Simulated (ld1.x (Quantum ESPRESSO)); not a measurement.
# Cutoff test, Pa (Z = 91), TM

| Quantity | Value |
| --- | --- |
| Element | Pa (Z = 91) |
| Generator | ld1.x (Quantum ESPRESSO) 7.5 |
| Type | norm-conserving Troullier–Martins (Kleinman–Bylander form) |
| Functional | PBE |
| Relativity | scalar-relativistic |
| Frozen core | [Xe] 4f14 5d10 |
| Valence charge | 13 |
| Reference configuration | 5f2 6s2 6p6 6d1 7s1 7p0 (charge +1) |
| Partial waves | 6s (bound): rc 2.45 bohr; 6p (bound): rc 2.90 bohr; 5f (bound): rc 2.68 bohr; 6d (bound): rc 2.30 bohr |
| Local potential | the d channel |
| Core correction | Bessel-smoothed model core inside 1.15 bohr |

Occupied shells without a wave of their own: 7s. They enter only through the test configuration that unscreens the potential, and ld1.x also counts them in the model core charge.

The pseudo-atom Hamiltonian at the reference potential is diagonalised in spherical Bessel functions j_l(qr) that vanish at 20 bohr, with q² up to the cutoff. All-electron valence levels (Ry): 6s -3.7953, 7s -0.6705, 6p -2.0843, 7p -0.3889, 5f -0.6070, 6d -0.5743.

Question: How do the lowest levels (Ry) of each channel move with the cutoff, and are there ghosts?

Answer:

```
cutoff (Ry)     s #1     s #2     s #3     p #1     p #2     p #3     f #1     f #2     d #1     d #2  Σ f·Δε (mRy)
          8  -3.7352  -0.7207  -0.2250  -2.0796  -0.3923  -0.1280  -0.0933  -0.0015  -0.5716  -0.1505        1181.4
         10  -3.7619  -0.7210  -0.2251  -2.0825  -0.3940  -0.1286  -0.0943  -0.0032  -0.5734  -0.1509        1106.7
         15  -3.7898  -0.7232  -0.2254  -2.0837  -0.3942  -0.1287  -0.0989  -0.0107  -0.5736  -0.1509        1032.1
         18  -3.7914  -0.7238  -0.2256  -2.0841  -0.3943  -0.1287  -0.1053  -0.0203  -0.5741  -0.1510        1012.5
         25  -3.7929  -0.7238  -0.2256  -2.0842  -0.3944  -0.1287  -0.2929  -0.0747  -0.5742  -0.1510         633.2
         30  -3.7946  -0.7239  -0.2256  -2.0842  -0.3944  -0.1287  -0.4729  -0.0804  -0.5742  -0.1510         269.6
         35  -3.7951  -0.7239  -0.2256  -2.0843  -0.3944  -0.1287  -0.5650  -0.0818  -0.5742  -0.1510          84.3
         45  -3.7952  -0.7240  -0.2256  -2.0843  -0.3944  -0.1287  -0.6039  -0.0822  -0.5743  -0.1510           6.4
         50  -3.7952  -0.7240  -0.2256  -2.0843  -0.3944  -0.1287  -0.6062  -0.0823  -0.5743  -0.1510           1.7
         60  -3.7953  -0.7240  -0.2256  -2.0843  -0.3944  -0.1287  -0.6069  -0.0823  -0.5743  -0.1510           0.3
         70  -3.7953  -0.7240  -0.2256  -2.0843  -0.3944  -0.1287  -0.6069  -0.0823  -0.5743  -0.1510           0.2
        400  -3.7953  -0.7240  -0.2256  -2.0843  -0.3944  -0.1287  -0.6070  -0.0823  -0.5743  -0.1510           0.0
```

Result: no extra level below or beside the all-electron valence levels (s, p, f, d tested); 10 mRy is reached at 45 Ry and 1 mRy at 55 Ry.

The potential misses its own reference levels by up to 0.7 eV. ld1.x takes every shell without a wave as core, so the model core holds the 7s electrons as well and exchange and correlation see them twice. This cancels in the reference configuration, but the file is broken for other ones, and its errors say nothing about a proper core correction. Its largest configuration-test error is -1804 meV.

The calculation behind this took 2.5 s (wall time) on one thread (processor not recorded).
